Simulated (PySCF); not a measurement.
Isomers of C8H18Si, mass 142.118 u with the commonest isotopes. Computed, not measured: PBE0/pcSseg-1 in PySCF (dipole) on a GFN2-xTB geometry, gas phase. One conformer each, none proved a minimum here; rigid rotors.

**Question.** Order these by rotational constant C, largest first.
A. `[CH2:1]=[C:2]([CH3:3])[CH2:4][Si@H:5]([CH3:6])[CH:7]([CH3:8])[CH3:9]` with C1–C2–C4–Si5 -102°, C2–C4–Si5–C6 176°, C4–Si5–C7–C8 63°
B. `[CH2:1]=[CH:2][CH2:3][CH2:4][Si@@H:5]([CH3:6])[CH:7]([CH3:8])[CH3:9]` with C1–C2–C3–C4 120°, C2–C3–C4–Si5 176°, C3–C4–Si5–C6 58°, C4–Si5–C7–C8 -178°
C. `[CH2:1]=[C:2]([CH3:3])[SiH2:4][CH2:5][C@@H:6]([CH3:7])[CH2:8][CH3:9]` with C1–C2–Si4–C5 110°, C2–Si4–C5–C6 -43°, Si4–C5–C6–C7 169°, C5–C6–C8–C9 164°
D. `[CH3:1][CH2:2][C@@H:3]([CH3:4])[C@H:5]1[CH2:6][CH2:7][C@H:8]1[SiH3:9]` with C1–C2–C3–C4 63°, C2–C3–C5–C6 60°, C3–C5–C6–C7 141°, C5–C6–C7–C8 -17°, C6–C7–C8–Si9 -103°, C3–C5–C8–C7 -140°
E. `[CH3:1][CH2:2][CH2:3][SiH:4]1[CH2:5][CH2:6][CH2:7][CH2:8][CH2:9]1` with C1–C2–C3–Si4 180°, C2–C3–Si4–C5 -179°, C3–Si4–C5–C6 76°, Si4–C5–C6–C7 57°, C5–C6–C7–C8 -69°, C6–C7–C8–C9 69°

**Answer.** A (740.4 MHz), C (722.4 MHz), D (706.9 MHz), E (679.2 MHz), B (489.1 MHz).

**Question.** Order these by radius of gyration √(Σ m r²/M), largest first.
A. `[CH2:1]=[C:2]([CH3:3])[CH2:4][Si@H:5]([CH3:6])[CH:7]([CH3:8])[CH3:9]` with C1–C2–C4–Si5 -102°, C2–C4–Si5–C6 176°, C4–Si5–C7–C8 63°
B. `[CH2:1]=[CH:2][CH2:3][CH2:4][Si@@H:5]([CH3:6])[CH:7]([CH3:8])[CH3:9]` with C1–C2–C3–C4 120°, C2–C3–C4–Si5 176°, C3–C4–Si5–C6 58°, C4–Si5–C7–C8 -178°
C. `[CH3:1][CH2:2][CH2:3][SiH:4]1[CH2:5][CH2:6][CH2:7][CH2:8][CH2:9]1` with C1–C2–C3–Si4 180°, C2–C3–Si4–C5 -179°, C3–Si4–C5–C6 76°, Si4–C5–C6–C7 57°, C5–C6–C7–C8 -69°, C6–C7–C8–C9 69°
D. `[CH2:1]=[C:2]([CH3:3])[SiH2:4][CH2:5][C@@H:6]([CH3:7])[CH2:8][CH3:9]` with C1–C2–Si4–C5 110°, C2–Si4–C5–C6 -43°, Si4–C5–C6–C7 169°, C5–C6–C8–C9 164°

**Answer.** B (2.734 Å), C (2.416 Å), D (2.391 Å), A (2.346 Å).

**Question.** Order these by rotational constant B, largest first.
A. `[CH2:1]=[CH:2][CH2:3][CH2:4][Si@@H:5]([CH3:6])[CH:7]([CH3:8])[CH3:9]` with C1–C2–C3–C4 120°, C2–C3–C4–Si5 176°, C3–C4–Si5–C6 58°, C4–Si5–C7–C8 -178°
B. `[CH3:1][CH2:2][C@@H:3]([CH3:4])[C@H:5]1[CH2:6][CH2:7][C@H:8]1[SiH3:9]` with C1–C2–C3–C4 63°, C2–C3–C5–C6 60°, C3–C5–C6–C7 141°, C5–C6–C7–C8 -17°, C6–C7–C8–Si9 -103°, C3–C5–C8–C7 -140°
C. `[CH3:1][CH2:2][CH2:3][SiH:4]1[CH2:5][CH2:6][CH2:7][CH2:8][CH2:9]1` with C1–C2–C3–Si4 180°, C2–C3–Si4–C5 -179°, C3–Si4–C5–C6 76°, Si4–C5–C6–C7 57°, C5–C6–C7–C8 -69°, C6–C7–C8–C9 69°
D. `[CH2:1]=[C:2]([CH3:3])[CH2:4][Si@H:5]([CH3:6])[CH:7]([CH3:8])[CH3:9]` with C1–C2–C4–Si5 -102°, C2–C4–Si5–C6 176°, C4–Si5–C7–C8 63°
E. `[CH2:1]=[C:2]([CH3:3])[SiH2:4][CH2:5][C@@H:6]([CH3:7])[CH2:8][CH3:9]` with C1–C2–Si4–C5 110°, C2–Si4–C5–C6 -43°, Si4–C5–C6–C7 169°, C5–C6–C8–C9 164°

**Answer.** D (862.7 MHz), B (845.7 MHz), E (810.3 MHz), C (728.9 MHz), A (564.8 MHz).

```json
{"SMILES": "C=C(C)C[Si@H](C)C(C)C", "point group": "C1", "Ia (u·Å²)": "295.39", "Ib (u·Å²)": "585.81", "Ic (u·Å²)": "682.57", "κ": "-0.75", "μa (D)": "0.30", "μb (D)": "0.32", "μc (D)": "0.05"}
{"SMILES": "C=CCC[Si@@H](C)C(C)C", "point group": "C1", "Ia (u·Å²)": "196.69", "Ib (u·Å²)": "894.87", "Ic (u·Å²)": "1033.34", "κ": "-0.93", "μa (D)": "0.33", "μb (D)": "0.02", "μc (D)": "0.39"}
{"SMILES": "CCC[SiH]1CCCCC1", "point group": "C1", "Ia (u·Å²)": "221.09", "Ib (u·Å²)": "693.36", "Ic (u·Å²)": "744.07", "κ": "-0.94", "μa (D)": "0.05", "μb (D)": "0.16", "μc (D)": "0.43"}
{"SMILES": "C=C(C)[SiH2]C[C@@H](C)CC", "point group": "C1", "Ia (u·Å²)": "301.68", "Ib (u·Å²)": "623.66", "Ic (u·Å²)": "699.59", "κ": "-0.82", "μa (D)": "0.30", "μb (D)": "0.01", "μc (D)": "0.64"}
{"SMILES": "CC[C@@H](C)[C@H]1CC[C@H]1[SiH3]", "point group": "C1", "Ia (u·Å²)": "252.90", "Ib (u·Å²)": "597.60", "Ic (u·Å²)": "714.93", "κ": "-0.79", "μa (D)": "0.43", "μb (D)": "0.60", "μc (D)": "0.41"}
```

Run times: 5 timed runs behind this (PBE0/pcSseg-1 NMR shielding; inputs of 27 atoms) took 56 s to 3.3 min of wall time each (median 2.2 min), on one thread of Arm Neoverse N1 or Intel Xeon at 2.5 GHz (where recorded). Some hosts were shared with other jobs.
